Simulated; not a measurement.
Reaction (formal exchange of groups at the Se–Sn bond): `[CH3][SnH]([F])[SeH]` + `NBF` → `NB(F)[SeH]` + `[CH3][SnH2][F]`

Isolated molecules relaxed with PBE0-D4/def2-TZVP; ΔE leaves out vibrations. CCSD(T)/CBS is the MP2 limit (def2-TZVPP, def2-QZVPP) plus CCSD(T) − MP2 in def2-TZVPP, frozen cores. This one scheme is used for every species. DFT in def2-TZVPP. def2 core potentials past Kr. For Se, Sn outer-core shells are correlated without core-valence functions, which leaves a few kJ/mol of doubt a bond. Scalar relativity is left out up to krypton. Each species was taken in one conformer, which may not be the lowest.

```tsv
level	ΔE (kJ/mol)	difference from CCSD(T)/CBS
LDA (SPW92)	30.0	-15.5
r2SCANh-D4	38.4	-7.1
CAM-B3LYP-D4	39.6	-5.9
ωB97X-V	37.5	-8.0
PBE	39.1	-6.4
revPBE	40.6	-4.9
PBE0	38.3	-7.2
HF/def2-SVP	37.8	-7.7
MP2/def2-SVP	36.5	-9.0
CCSD/def2-TZVPP	36.0	-9.5
CCSD(T)/CBS	45.5	0
```

Largest T1 diagnostic among the species: 0.013.

Leaving LDA and LC-ωPBE aside and taking each functional with its dispersion term where it has one, the values, not all of them listed here, spread over 17.3 kJ/mol, from B97M-V to BHLYP-D4. LDA lies −9.2 kJ/mol from PBE without D4. At CCSD(T), def2-SVP lies −10.5 kJ/mol from the extrapolated value and def2-TZVPP −9.6 kJ/mol.

CCSD(T)/CBS has its own doubt, a few kJ/mol and more with outer-core shells, so smaller differences from it don't rank the levels.

Wall times of runs on species here (6 to 9 atoms): BHLYP-D4/def2-TZVPP single point (4 runs), 0.45 to 2.9 s each on 2 to 4 threads; B3LYP-D4/def2-TZVPP single point (4 runs), 0.6 to 3.8 s each on 2 to 4 threads; MP2/def2-QZVPP single point (3 runs), 12 to 18 s each on 2 to 4 threads; CCSD(T)/def2-QZVPP single point, 2.8 min on 2 threads. They ran on AMD EPYC 7R32 or Intel Xeon 6975P-C (where recorded). Some hosts were shared, and the program was a development build.
